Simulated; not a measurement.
Results of a calculation; reference values are marked as such.
Cm9+, 87 electrons, occupied as [Hg] 5f5 6p2.

Code: a radial shooting solver on a logarithmic mesh with Libxc functionals. Model: scalar-relativistic Kohn-Sham, PBE, spin-unpolarised, spherical densities, point nucleus.

Energy parts (eV):
part                       energy
total                  -849137.84
kinetic                1020305.04
electron-nucleus      -2157978.48
Hartree                 302286.86
exchange-correlation    -13751.27

Orbitals (lengths in bohr, moments of r in powers of bohr):
orbital  occ.  eigenvalue (eV)       <r^4>      <r>
1s          2        -129116.1   1.547e-07  0.01277
2s          2        -24649.70  0.00002075  0.05363
2p          6        -20154.14  0.00001985  0.05065
3s          2        -6407.451   0.0007305   0.1385
3p          6        -5173.348   0.0009044   0.1439
3d         10        -4179.203   0.0007023   0.1312
4s          2        -1770.937     0.01443   0.2985
4p          6        -1368.825     0.02053   0.3237
4d         10        -990.6518     0.02544   0.3349
4f         14        -598.7639     0.02724   0.3272
5s          2        -501.2646      0.2431   0.6115
5p          6        -373.8323      0.4011   0.6892
5d         10        -246.2160      0.7457   0.7930
6s          2        -172.1153       4.144    1.253
6p          2        -135.4497       7.546    1.454
5f          5        -126.5264       2.478    1.034

The highest occupied level is 5f at -126.53 eV. For comparison, the ionisation energy in NIST's Atomic Spectra Database is 144 eV (theoretical). In exact Kohn-Sham theory the highest level is minus the ionisation energy, but local and semilocal functionals leave it too shallow, through self-interaction and a potential that decays too fast; potentials with the right tail come closer. Summed over all electrons, <r^2> = 29.85 bohr^2, which gives a Langevin (diamagnetic) susceptibility term of -23.6 x 10^-6 cm^3/mol.

Beside tabulated values, note that spin-unpolarised runs miss the spin-polarisation part of the exchange energy of open shells, and scalar-relativistic runs lack spin-orbit coupling.

The run behind this took 0.23 s on one thread (processor not recorded).
